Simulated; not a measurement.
Geometry (Å), basis cc-pwCVTZ:
```xyz
4

Si     0.07259    -0.41862     0.20539
O     -0.18230     1.05176    -0.29647
H     -0.94505    -1.47873    -0.25149
H      1.38728    -1.07466    -0.25217
```

Output of a run of the program:

```
WARN dft: RAYON_NUM_THREADS=1 ignored (pool sized by the plan → 1); use --threads N
Functional definition: HF
integrals: 0.38 GiB planned
749 factors; integrals over basis functions are off by at most 9.3e-4 eV
mean field: 0.31 GiB planned
mean field evaluation 1: about -9930.8716 eV, gradient 1.1e1 eV
mean field evaluation 2: about -9930.8747 eV, gradient 1.1e1 eV
mean field evaluation 4: about -9931.9486 eV, gradient 2.5e0 eV
mean field evaluation 8: about -9932.0007 eV, gradient 1.1e-2 eV
mean field evaluation 16: about -9931.9450 eV, gradient 2.4e0 eV
mean field evaluation 32: about -9929.3518 eV, gradient 7.9e-1 eV
mean field evaluation 64: about -9929.3814 eV, gradient 1.3e-2 eV
mean field -9932.00068789 eV, -364.9942931282 hartree, gradient 1.6e-6 eV, S^2 0.763041; 1 other end points of the search recorded, 0 dependent functions left out
determinant -9932.00068789 eV, -364.9942931282 hartree, with singles and doubles -9942.60813883 eV, -365.3841097600 hartree
determinant -9929.38141365 eV, -364.8980365750 hartree, with singles and doubles -9939.33483726 eV, -365.2638181461 hartree
6 core orbitals not correlated
reference -9932.00068789 eV, -364.9942931282 hartree; 7, 6 occupied and 117, 118 virtual orbitals, 749 factors
second order -10.14646933 eV of doubles, -0.00000000 eV of singles
coupled cluster: 0.89 GiB planned
cycle   1  -10.47134559 eV  change    -1.0e0 eV  update   2.5e-2
cycle   2  -10.50646867 eV  change   -3.5e-2 eV  update   6.4e-3
cycle   3  -10.50512367 eV  change    1.3e-3 eV  update   3.5e-3
cycle   4  -10.50633632 eV  change   -1.2e-3 eV  update   1.3e-3
cycle   5  -10.50709321 eV  change   -7.6e-4 eV  update   7.6e-4
cycle   6  -10.50744735 eV  change   -3.5e-4 eV  update   3.5e-4
cycle   7  -10.50748137 eV  change   -3.4e-5 eV  update   1.9e-4
cycle   8  -10.50759720 eV  change   -1.2e-4 eV  update   6.8e-5
cycle   9  -10.50755173 eV  change    4.5e-5 eV  update   2.7e-5
cycle  10  -10.50754395 eV  change    7.8e-6 eV  update   9.6e-6
perturbative correction -0.43798101 eV, -0.0160955051 hartree
Total energy: -9942.94621285 eV, -365.3965337514 hartree
```

Task: Write an input that produces this run.

Result: One answer among several that fit: 
```yaml
crystal:
  periodic: [false, false, false]
  atoms:
    - {symbol: Si, position_ang: [0.07258649, -0.41862332, 0.20538925]}
    - {symbol: O, position_ang: [-0.18230483, 1.05176462, -0.29647378]}
    - {symbol: H, position_ang: [-0.94504931, -1.47873300, -0.25148890]}
    - {symbol: H, position_ang: [1.38727705, -1.07465746, -0.25217031]}
basis:
  gaussian:
    orbitals: cc-pwCVTZ.json
total_charge: -1
magnetization: {spin_polarized: true, initial_magnetization: 1}
correlation: {method: ccsd_t, electrons: outside_noble_gas}
``` A basis named .json is the Basis Set Exchange file of that set.

Keys are those of the program.
